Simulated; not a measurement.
A set of 12 reactions (group exchange), with CCSD(T)/CBS values in kJ/mol:

```json
{"reaction": "`CC[SiH]([SiH3])Cl` + `C=NCF` → `FC[SiH]([SiH3])Cl` + `C=NCC`", "ΔE": "42.1"}
{"reaction": "`CC([SiH3])(Cl)Cl` + `BN(C)[SiH3]` → `CN([SiH3])B[SiH3]` + `CC(Cl)Cl`", "ΔE": "9.2"}
{"reaction": "`[CH3][AlH][SiH2][AlH2]` + `CF` → `F[CH2][AlH2]` + `[CH3][AlH][SiH3]`", "ΔE": "47.8"}
{"reaction": "`C[Se]B(O)O` + SiH₄ → `C[Se][SiH3]` + `OBO`", "ΔE": "-6.6"}
{"reaction": "`F/C=C/[S][AlH2]` + `BCBN` → `B[CH]([AlH2])BN` + `F/C=C\\S`", "ΔE": "49.3"}
{"reaction": "`[NH2][AlH][SiH3]` + `CC(C)CCCl` → `[SiH3][AlH][CH2]CCl` + `CC(C)N`", "ΔE": "139.7"}
{"reaction": "`[CH3][Al]([Cl])[BH]S` + `C=S` → `S=CBS` + `[CH3][AlH][Cl]`", "ΔE": "-33.4"}
{"reaction": "`CCOBO` + `[NH2][SbH][SiH3]` → `[CH3][Sb]([NH2])[SiH3]` + `COBO`", "ΔE": "-17.3"}
{"reaction": "`CO[Si@H](O)C[Si@@H](Cl)OC` + `CC` → `CC[SiH](Cl)OC` + `CO[SiH](C)O`", "ΔE": "17.2"}
{"reaction": "`[SiH3]B1CO1` + `N=CCCl` → `B1CO1` + `N=C([SiH3])CCl`", "ΔE": "6.3"}
{"reaction": "`[SiH3][SiH2][BH][GeH3]` + `CCO` → `CC[SiH2][SiH3]` + `O[BH][GeH3]`", "ΔE": "-216.0"}
{"reaction": "`F[SiH2]F` + `CO[SiH2]SC` → `CO[SiH2]S[SiH](F)F` + CH₄", "ΔE": "-127.5"}
```

Program: an electronic-structure code. Geometries: PBE0-D4/def2-TZVP. ΔE: electronic, gas phase. CCSD(T)/CBS is the MP2 limit (def2-TZVPP, def2-QZVPP) plus CCSD(T) − MP2 in def2-TZVPP, frozen cores. This one scheme is used for every species. Double bonds are as drawn, so ΔE can hold a change between cis and trans. Functionals use def2-TZVPP. B3LYP here is the variant with VWN-RPA as its local correlation; programs differ in this. Elements past krypton have def2 core potentials. For Ge, Sb, Se outer-core shells are correlated without core-valence functions, which leaves a few kJ/mol of doubt a bond. Scalar relativity is left out up to krypton. Each species was taken in one conformer, which may not be the lowest.

Q: Give the mean, mean absolute and largest difference (level minus CCSD(T)/CBS, kJ/mol) for: PBE-D4, B3LYP-D4, ωB97X-V, ωB97M-V, B2PLYP, PBE0, HF/def2-TZVPP, SCS-MP2/def2-TZVPP, CCSD(T)/def2-TZVPP, HF/def2-QZVPP, MP2/def2-QZVPP, SCS-MP2/def2-QZVPP, HF/CBS(def2), MP2/CBS(def2). (Estimate.)

A: The calculation gave: 
```tsv
level	mean	mean absolute	largest
PBE-D4	-0.5	5.8	-12.2
B3LYP-D4	-1.3	2.3	-4.6
ωB97X-V	0.5	2.5	8.4
ωB97M-V	-1.4	3.1	-10.0
B2PLYP	-0.8	2.7	-5.3
PBE0	0.3	5.5	-12.3
HF/def2-TZVPP	2.3	6.0	18.5
SCS-MP2/def2-TZVPP	0.2	3.6	-7.5
CCSD(T)/def2-TZVPP	1.3	1.7	5.0
HF/def2-QZVPP	2.0	6.1	17.3
MP2/def2-QZVPP	-1.1	4.7	-11.4
SCS-MP2/def2-QZVPP	-0.6	3.7	-8.1
HF/CBS(def2)	1.9	6.1	17.2
MP2/CBS(def2)	-1.6	5.1	-11.3
```

The largest T1 diagnostic in the set is 0.017, for `S=CBS` (customary mark 0.02).

CCSD(T)/CBS is a level of theory with its own doubt, and the functionals carry their triple-zeta basis error, so these figures describe this set and don't rank the functionals.

Wall-clock times of runs on species here (4 to 20 atoms): PBE-D4/def2-TZVPP single point (48 runs), 0.3 to 20 s each on 2 to 4 threads, plus one NVIDIA H100 GPU for 7 of the runs; B97M-V/def2-TZVPP single point (32 runs), 1 to 22 s each on 2 to 4 threads, plus one NVIDIA H100 GPU for 4 of the runs; CCSD(T)/def2-QZVPP single point (8 runs), 4.8 s to 4.8 min each on 2 to 4 threads, plus one NVIDIA H100 GPU for 2 of the runs; PBE0-D4/def2-TZVP vibrational analysis (29 runs), 1.7 s to 4.4 min each on 2 to 4 threads, plus one NVIDIA H100 GPU for one of the runs. They ran on various AMD EPYC, Arm Neoverse and Intel Xeon processors (where recorded). Some hosts and some GPUs were shared, so the times are rough. The program was a development build.
